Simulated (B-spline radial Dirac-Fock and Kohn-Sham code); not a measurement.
## 2s emission of No⁺

System: the No⁺ ion, [Rn] 5f14 7s1.

Level of theory: independent-particle rates on relativistic LDA orbitals of the hole state (multipoles up to L = 3, Coulomb Auger matrix elements, transition energies from Dirac-Fock); a radial B-spline solver.

```csv
line,multipole,energy (eV),width (meV),share (%)
L1-L3,E1,7380.6,418,9.90
Lβ4 (L1-M2),E1,21992.3,1550,36.7
Lβ3 (L1-M3),E1,23519.1,977,23.2
L1-M4,E2,24200.5,88.9,2.11
L1-M5,E2,24486.1,131,3.11
Lγ2 (L1-N2),E1,27335.9,429,10.2
Lγ3 (L1-N3),E1,27757.4,333,7.89
L1-N4,E2,28082.3,16.3,0.388
L1-N5,E2,28156.3,26.4,0.627
L1-N7,E3,28605.6,0.510,0.0121
L1-O2,E1,28825.2,116,2.75
Lγ4 (L1-O3),E1,28934.0,91.9,2.18
L1-O4,E2,29063.9,3.39,0.0804
L1-O5,E2,29080.1,5.54,0.131
L1-P2,E1,29191.2,19.5,0.463
L1-P3,E1,29208.6,13.3,0.315
```

The listed lines hold 100.0 % of the radiative rate. The radiative width is 4.22 eV in the length form and 4.26 eV in the velocity form; the two differ because the transition energies are not eigenvalue differences of the potential that gave the orbitals.

Values without a named source are computed, but for edge energies of neutral atoms, which are taken from tables.
